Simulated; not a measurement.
`Cl[SiH2][SbH2]` + `CC[NH][GeH3]` → `CC[N]([GeH3])[SiH2]Cl` + `[SbH3]` at 500 K and 1 bar (cleavage of the Si–Sb bond).

Calculated with an electronic-structure code (gas phase, PBE0-D4/def2-TZVP geometries, no zero-point term in ΔE). CCSD(T)/CBS adds triple-zeta CCSD(T) − MP2 to the extrapolated MP2 energy (def2 sets, frozen cores). def2 core potentials past Kr. For Ge, Sb outer-core shells are correlated without core-valence functions, which leaves a few kJ/mol of doubt a bond. Scalar relativity is left out up to krypton. One conformer a species, not always the lowest.

```
                species  CCSD(T)/CBS energy (Eh)  H − E (kJ/mol)  S (J/(mol·K))
       `Cl[SiH2][SbH2]`               -991.31414           123.2          390.1
         `CC[NH][GeH3]`              -2212.32878           324.6          407.9
`CC[N]([GeH3])[SiH2]Cl`              -2961.87329           369.2          519.3
               `[SbH3]`               -241.78682            70.2          256.6
```

H − E and S are ideal-gas, rigid-rotor, harmonic terms from PBE0-D4/def2-TZVP, for one conformer and one mirror image of each species. 1 Eh = 2625.50 kJ/mol, R = 8.31446 J/(mol·K).

Question: By hand: ΔE, ΔH, ΔS and ΔG.

Answer: ΔE = (-2961.87329) + (-241.78682) − (-991.31414) − (-2212.32878) = -0.01719 Eh = -45.1 kJ/mol. Δ(H − E) = 369.2 + 70.2 − 123.2 − 324.6 = -8.4, so ΔH = -53.5 kJ/mol. ΔS = 519.3 + 256.6 − 390.1 − 407.9 = -22.1 J/(mol·K). ΔG = -53.5 − 500 × (-22.1)/1000 = -42.5 kJ/mol.

Question: By hand: the equilibrium constant, and the temperature at which ΔG would vanish if ΔH and ΔS stayed fixed.

Answer: log₁₀ K = −ΔG/(RT ln 10) = 4.4. ΔG = 0 at ΔH/ΔS = 2421 K.

ΔH outweighs TΔS. A doubt of 5 kJ/mol in ΔE shifts log₁₀ K by 0.5 here. Other conformers and mirror images would add mixing entropy, several J/(mol·K) or more a flexible species. Modes under 60 cm⁻¹, often nearly free rotors, make the harmonic entropy too high. These are equilibria of isolated gas molecules and say nothing of rates. Largest T1 diagnostic: 0.014 (customary marks: 0.02 for closed shells, 0.045 for open ones).

Wall times of runs on species here (4 to 16 atoms): PBE0-D4/def2-TZVP relaxation (4 runs), 1.9 to 38 s each on 2 to 3 threads, plus one NVIDIA H100 GPU for 2 of the runs; PBE0-D4/def2-TZVP vibrational analysis (4 runs), 3.5 s to 2.1 min each on 2 to 3 threads, plus one NVIDIA H100 GPU for 2 of the runs. They ran on AMD EPYC 7R13 or Arm Neoverse V1 (where recorded). Some hosts and some GPUs were shared, and the program was a development build.
